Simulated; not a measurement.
Fr2+, configuration [Hg] 6p4 6d1 (not the ground configuration). Method: scalar-relativistic Kohn-Sham, r2SCAN, spin-polarised, spherical densities, finite nucleus; open shells are filled with parallel spins first (spin-orbit coupling, left out, can overturn this in heavy ions); meta-GGA in the generalised Kohn-Sham scheme; Fermi nuclear charge, rms radius 5.6951 fm; computed with a radial shooting solver on a logarithmic mesh with Libxc functionals.

X-ray form factor f0, the Fourier transform of the density (f0(0) = 85):

| sin(theta)/lambda (1/angstrom) | f0 (electrons) |
|---|---|
| 0.05 | 83.892 |
| 0.1 | 80.974 |
| 0.15 | 77.085 |
| 0.2 | 72.928 |
| 0.25 | 68.885 |
| 0.3 | 65.096 |
| 0.4 | 58.308 |
| 0.5 | 52.395 |
| 0.6 | 47.247 |
| 0.8 | 39.032 |
| 1 | 32.851 |
| 1.25 | 26.773 |
| 1.5 | 22.055 |
| 2 | 16.280 |

The calculation behind this needed 0.3 s (wall time) on one thread (processor not recorded).
